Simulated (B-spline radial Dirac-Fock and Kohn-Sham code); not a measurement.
# Th⁶²⁺: scattering cross sections and density moments

System: the Th⁶²⁺ ion in the configuration [Ar] 3d10.

Level of theory: Dirac-Fock orbitals of the configuration average with a finite nucleus; a radial finite-basis atomic code.

| Quantity | Value |
| --- | --- |
| Sum of ⟨r⟩ | 3.043 bohr |
| Sum of ⟨r²⟩ | 0.4589 bohr² |
| Sum of ⟨1/r⟩ | 610.61 per bohr |
| Langevin diamagnetic susceptibility | -0.363 × 10⁻⁶ cm³/mol |
| Lamb shielding (α²/3)Σ⟨1/r⟩ | 10840 ppm |

Coherent scattering is the Thomson cross section weighted by f₀², without anomalous dispersion; incoherent scattering is Klein-Nishina weighted by S. The Lamb formula is the non-relativistic shielding expression. Electron correlation is left out. A dash stands where the photon energy is too low for the impulse approximation behind that column.

```
hν (keV)  coherent (b)  incoherent (b)  incoherent per electron (b)
       2         519.9               –                            –
       5         511.5               –                            –
  8.0478         496.1               –                            –
      10         483.1               –                            –
      20         392.3               –                            –
      50         165.0           5.693                        0.203
     100         61.91           8.335                        0.298
     200         19.74           9.014                        0.322
```

Values without a named source are computed, but for edge energies of neutral atoms, which are taken from tables.
